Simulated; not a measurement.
Valence configurations of the mendelevium ion Md+ (all share [Rn]). Method: scalar-relativistic Kohn-Sham, PBEsol, spin-polarised, spherical densities, finite nucleus; open shells are filled with parallel spins first (spin-orbit coupling, left out, can overturn this in heavy ions); Fermi nuclear charge, rms radius 5.89 fm (estimated from 0.836 A^(1/3) + 0.57 fm); computed with a radial shooting solver on a logarithmic mesh with Libxc functionals. Energies are relative to 5f13 7s1; eigenvalues in eV for spin up.

valence	E (eV)	moment (Bohr magnetons)	e(5f)	e(6d)	e(7p)	e(7s)
5f13 7s1	0.000	2	-12.639	-	-	-10.052
5f12 6d1 7s1	6.956	4	-17.707	-8.109	-	-11.226
5f13.5 7s0.5	-0.597	1	-9.697	-	-	-9.045
5f12 7s1 7p1	9.450	4	-20.767	-	-7.239	-12.809
5f12 7s2	4.816	2	-19.065	-	-	-11.270
5f11 6d2 7s1	16.678	6	-22.748	-9.553	-	-12.096
5f12.5 7s1.5	1.934	2	-15.788	-	-	-10.683
5f11.5 6d0.5 7s2	9.910	3	-21.708	-9.311	-	-11.826
5f13 6d1	3.595	2	-11.777	-5.928	-	-
5f12.5 6d1 7s0.5	4.829	3	-14.655	-7.000	-	-10.403

NIST lists [Rn] 5f13 7s1 as the ground configuration; this level of theory puts 5f13.5 7s0.5 lower, by 0.597 eV. The energies are those of spherical high-spin densities, not of single terms.

Run times: 10 timed runs behind this needed 0.55 to 0.58 s of wall time each (median 0.56 s), on one thread (processor not recorded).
